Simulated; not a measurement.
Problem. Coulomb parameter of the 5d shell of the tantalum ion Ta+ in the model configuration [Xe] 4f14 5d2.5 6s1.5, as a second difference U = [E(n + 0.25) + E(n - 0.25) - 2 E(n)] / (0.25)^2 with all orbitals relaxed. "Bare": the charge of the atom changes with n. "Screened": the 6s shell takes up the change at fixed total charge, which measures U(5d,5d) + U(6s,6s) - 2 U(5d,6s). All-electron calculation, scalar-relativistic Kohn-Sham, r2SCAN, spin-unpolarised, spherical densities, finite nucleus; meta-GGA in the generalised Kohn-Sham scheme; Fermi nuclear charge, rms radius 5.3507 fm. Program: a radial shooting solver on a logarithmic mesh with Libxc functionals. Estimate both.

Solution. U(bare) = 9.191 eV, U(screened by 6s) = 0.448 eV, against the Slater integral F0(5d,5d) = 12.091 eV with frozen orbitals.

Cost: 5 timed runs behind this needed 0.21 to 0.23 s of wall time each (median 0.22 s), on one thread (processor not recorded).
